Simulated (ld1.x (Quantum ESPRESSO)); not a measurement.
# How hard is this Rn (Z = 86) TM semilocal potential?

Rn (Z = 86), norm-conserving Troullier–Martins (semilocal form), made with ld1.x (Quantum ESPRESSO) 7.5 (LDA (PZ), scalar-relativistic). Core [Xe] 4f14 5d10, reference 6s2 6p5.5 (charge +0.5). Waves: 6s (bound): rc 1.55 bohr; 6p (bound): rc 2.20 bohr. Local part: the p channel. Core correction: Bessel-smoothed model core inside 1.30 bohr.

The pseudo-atom Hamiltonian at the reference potential is diagonalised in spherical Bessel functions j_l(qr) that vanish at 20 bohr, with q² up to the cutoff. All-electron valence levels (Ry): 6s -1.9484, 6p -0.8757.

Question: How do the lowest levels (Ry) of each channel move with the cutoff, and are there ghosts?

Answer:

```json
{"cutoff (Ry)": "8", "s #1": "-1.8294", "s #2": "-0.2138", "p #1": "-0.8398", "Σ f·Δε (mRy)": "435.6"}
{"cutoff (Ry)": "12", "s #1": "-1.9074", "s #2": "-0.2252", "p #1": "-0.8634", "Σ f·Δε (mRy)": "149.5"}
{"cutoff (Ry)": "15", "s #1": "-1.9129", "s #2": "-0.2264", "p #1": "-0.8726", "Σ f·Δε (mRy)": "88.0"}
{"cutoff (Ry)": "21", "s #1": "-1.9190", "s #2": "-0.2269", "p #1": "-0.8743", "Σ f·Δε (mRy)": "66.4"}
{"cutoff (Ry)": "30", "s #1": "-1.9382", "s #2": "-0.2290", "p #1": "-0.8751", "Σ f·Δε (mRy)": "23.4"}
{"cutoff (Ry)": "40", "s #1": "-1.9448", "s #2": "-0.2300", "p #1": "-0.8756", "Σ f·Δε (mRy)": "7.6"}
{"cutoff (Ry)": "45", "s #1": "-1.9448", "s #2": "-0.2300", "p #1": "-0.8756", "Σ f·Δε (mRy)": "7.5"}
{"cutoff (Ry)": "55", "s #1": "-1.9463", "s #2": "-0.2301", "p #1": "-0.8757", "Σ f·Δε (mRy)": "4.4"}
{"cutoff (Ry)": "70", "s #1": "-1.9479", "s #2": "-0.2303", "p #1": "-0.8757", "Σ f·Δε (mRy)": "1.1"}
{"cutoff (Ry)": "80", "s #1": "-1.9480", "s #2": "-0.2303", "p #1": "-0.8757", "Σ f·Δε (mRy)": "0.9"}
{"cutoff (Ry)": "100", "s #1": "-1.9482", "s #2": "-0.2303", "p #1": "-0.8757", "Σ f·Δε (mRy)": "0.5"}
{"cutoff (Ry)": "400", "s #1": "-1.9484", "s #2": "-0.2303", "p #1": "-0.8757", "Σ f·Δε (mRy)": "0.0"}
```

Result: no extra level below or beside the all-electron valence levels (s, p tested); the semilocal form is local in each channel, so this says nothing of the separable form that plane-wave codes build from it; 10 mRy is reached at 40 Ry and 1 mRy at 80 Ry.

The calculation behind this took 1.8 s on one thread (processor not recorded).
